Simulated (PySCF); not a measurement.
Vertical excitation energies

C3H10AsBO2.
SMILES: `COB(C[AsH2])OC`

Theory: TDDFT wB97X-D/def2-SVPD, vertical, gas phase, core orbitals frozen in the response (PySCF). The structure is a single PBE0-D3(BJ)/def2-SVP conformer in the gas phase; no vibrational or solvent corrections. Relativistic effects, spin–orbit coupling among them, are left out although an element past zinc is present. Torsions of this conformer, `[CH3:1][O:2][B:3]([CH2:4][AsH2:5])[O:6][CH3:7]`: C1–O2–B3–C4 179°, O2–B3–C4–As5 -1°, O2–B3–O6–C7 179°, H–As5–C4–B3 162°, H–As5–C4–B3 70°.

Question: Predict the UV-vis stick spectrum at this level.

Answer: 

| state | λ (nm) | E (eV) | f | \|μ\| (D) | main configurations (H = HOMO, L = LUMO) |
| --- | --- | --- | --- | --- | --- |
| S1 | 195.9 | 6.33 | 0.076 | 1.78 | H→L (70%), H→L+2 (14%) |
| S2 | 181.9 | 6.82 | 0.151 | 2.41 | H→L+4 (46%), H→L+1 (44%) |
| S3 | 176.7 | 7.02 | 0.078 | 1.71 | H→L+3 (80%), H→L+5 (8%) |
| S4 | 161.1 | 7.70 | 0.011 | 0.60 | H→L+5 (62%), H→L+2 (9%), H→L+7 (8%) |
| S5 | 157.9 | 7.85 | 0.0008 | 0.16 | H-1→L (71%) |
| S6 | 156.7 | 7.91 | 0.012 | 0.63 | H-2→L (40%), H-1→L (15%), H→L+6 (9%) |
| S7 | 153.5 | 8.08 | 0.014 | 0.68 | H-2→L (41%), H→L+2 (16%), H→L+6 (12%) |
| S8 | 149.8 | 8.27 | 0.010 | 0.57 | H→L+2 (29%), H→L+1 (16%), H→L+9 (16%) |
| S9 | 149.2 | 8.31 | 0.0005 | 0.13 | H-2→L+3 (49%), H-2→L+5 (18%) |
| S10 | 144.3 | 8.59 | 0.031 | 0.98 | H-3→L (24%), H-1→L+3 (23%), H-1→L+5 (13%) |

Triplets, Tamm–Dancoff:

| state | E (eV) | λ (nm) | main configurations (H = HOMO, L = LUMO) |
| --- | --- | --- | --- |
| T1 | 5.56 | 223.0 | H→L (45%), H→L+4 (18%), H→L+2 (16%) |
| T2 | 5.89 | 210.5 | H→L+3 (50%), H→L+5 (21%), H→L+4 (10%) |
| T3 | 6.54 | 189.6 | H→L+1 (41%), H→L+4 (27%), H→L+3 (15%) |
| T4 | 7.52 | 164.9 | H→L+5 (29%), H-1→L+3 (15%), H→L+3 (11%) |

The lowest singlet comes at 196 nm (611 kJ/mol) in the vacuum ultraviolet; it is of moderate strength; its leading configuration is HOMO→LUMO (70%). The most intense listed level is S2 at 6.82 eV (182 nm, f = 0.151), 0.49 eV above S1. Löwdin shares by element: HOMO arsenic 65%, hydrogen 16% or more, carbon 13% or more; LUMO boron 41%, arsenic 14%, carbon 12% or more (atoms not listed hold the other 33%). Of the 10 states listed, 8 reach f = 0.01 and none stays under 0.0005. Weighted by f, the mean energy of these states is 7.05 eV. The listed states span 2.26 eV, and the widest gap between neighbours is 0.68 eV (S3 to S4). The vertical ionisation energy (ΔSCF) is 9.19 eV, 0.60 eV above S10. Singlets were solved by full linear response, triplets in the Tamm–Dancoff approximation.


Timing: the TDDFT wB97X-D/def2-SVPD run behind this (17 atoms in its input) took 1.9 min of wall time on one thread of Arm Neoverse V1, with a peak memory of 1.3 GiB. The host was shared with other jobs.
